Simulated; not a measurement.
The structure below was handed to an optimiser as a first guess. CuCl2 (intended: SMILES [Cl][Cu][Cl]), every atom displaced at random, sigma 0.20 A.

```xyz
3

Cu     0.1693     0.1841     0.4741
Cl     1.3110     0.3667    -1.9223
Cl    -1.4802    -0.5508     1.4482
```
Charge 0, spin multiplicity 2.

### Question
Does this structure survive relaxation with PBE0/def2-TZVP, unrestricted as run, and what comes out?

### Answer
After 7 energy evaluations the energy has fallen by 27.9 kcal/mol and the intended bonds are there. The end point (D∞h): minimum.

Final geometry:
```xyz
3

Cu     0.0003     0.0002     0.0003
Cl     1.3099     0.4403    -1.5302
Cl    -1.3101    -0.4405     1.5299
```

At the end point <S²> = 0.76. This linear structure has bending modes that are not degenerate, as happens for one component of a Π or Δ state; one real determinant describes such a state only in part. The multiplicity was held at 2; other spin states were not compared, and one may lie lower. Bonds are judged by distance (1.2 times the sum of covalent radii, 1.32 for bridging hydrogen, 1.5 where pieces are held stiffly; atoms across a flat four-ring of two O, N, S or halogen bridges, and doubly bridged s-block atoms, are not joined).
